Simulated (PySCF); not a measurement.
A survey of ¹⁷O NMR shifts

PySCF 2.14.0 with density-fitted response routines calculation with GFN2-xTB geometry and PBE0/pcSseg-1 with gauge-including orbitals; fast rotation and ring inversion assumed for equivalent nuclei, no solvent, one computed conformer, relativity neglected.

Shieldings were converted by a linear fit to measured shifts: ¹⁷O (scatter 10.7 ppm rms, 12.2 ppm with the 3 outliers that the fit left out vs liquid water, solution or neat liquid). Occasional misses reach two or three times the rms, and more in compound classes unlike the fitted ones.

Q: Give the ¹⁷O shifts of `[SiH3][C@]1(C2CC2)C=CO[SiH2]1`, `C=C[C@H](CC)CS(=O)(=O)Cl`.

A: 
| compound | environment | δ (ppm) |
| --- | --- | --- |
| [SiH3][C@]1(C2CC2)C=CO[SiH2]1 | oxygen bonded to C, Si, in a 5-membered ring | 56.6 |
| [CH2:1]=[CH:2][C@H:3]([CH2:4][CH3:5])[CH2:6][S:7](=[O:8])(=[O:9])[Cl:10] | O8: S=O oxygen | 249.6 |
| [CH2:1]=[CH:2][C@H:3]([CH2:4][CH3:5])[CH2:6][S:7](=[O:8])(=[O:9])[Cl:10] | O9: S=O oxygen | 231.5 |

Q: Match the shifts 311.3, 212.4, 73.0, -5.3 ppm to `C=C1CC[C@@H]2[SiH2]O[SiH2][C@H]12`, `CCC1=C[SiH2]C=C[SiH2]O1`, `C=CCC=C=O`, `Fc1ccc(F)o1`.

A: 311.3: C=CCC=C=O (carbonyl oxygen); 212.4: Fc1ccc(F)o1 (aromatic ring oxygen); 73.0: CCC1=C[SiH2]C=C[SiH2]O1 (oxygen bonded to C, Si, in a 7-membered ring); -5.3: C=C1CC[C@@H]2[SiH2]O[SiH2][C@H]12 (oxygen bonded to 2 Si, in a 5-membered ring).

Timing: 6 timed runs behind this (PBE0/pcSseg-1 NMR shielding; inputs of 9 to 21 atoms) took 11 s to 3.4 min of wall time each (median 49 s), on one thread of various Arm Neoverse and Intel Xeon processors (where recorded). Some hosts were shared, so the times are rough.
